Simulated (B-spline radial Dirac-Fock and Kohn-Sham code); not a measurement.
## Binding energies of Lr⁴³⁺ at several levels of theory

System: the Lr⁴³⁺ ion, configuration [Kr] 4d10 4f14.

The density-functional columns are spherical, spin-unpolarised Dirac-Kohn-Sham results without Breit or QED terms: −ε is minus the orbital energy of the initial state and ΔSCF the difference of two total energies. The reference in the last column comes from Dirac-Fock (average of configuration) total-energy differences with a finite nucleus, the Breit interaction including its frequency dependence, and self-energy and vacuum-polarisation corrections. All numbers are from an atomic code on a B-spline grid, in eV; a selection of levels is shown. For the 1s level of heavy atoms much of the gap between ΔSCF and the reference is the Breit and QED part, -1103.1 eV here; for other levels the error of the functional can be larger.

```
level    LDA −ε  LDA ΔSCF  Dirac-Fock
   1s  154783.9  155747.8    154629.4
   2s   31530.4   31737.4     31730.8
2p1/2   30648.9   30919.1     30748.4
2p3/2   23817.2   24014.6     23995.0
   3s    9379.0    9455.1      9525.2
3p1/2    8961.9    9043.9      9076.9
3p3/2    7333.6    7403.2      7454.9
3d3/2    6677.5    6758.7      6773.7
3d5/2    6370.9    6448.3      6471.9
   4s    3614.4    3655.3      3700.7
4p1/2    3416.8    3458.2      3490.7
4p3/2    2953.1    2990.3      3026.4
4d3/2    2641.8    2680.0      2700.2
4d5/2    2558.9    2596.1      2617.4
4f5/2    2152.6    2192.4      2192.0
4f7/2    2128.2    2167.5      2168.6
```

For the outermost level NIST gives 2010 ± 100 eV (theoretical); the differences from it are LDA −ε +118.25, LDA ΔSCF +157.53, Dirac-Fock +158.61 eV.

Values without a named source are computed, but for edge energies of neutral atoms, which are taken from tables.
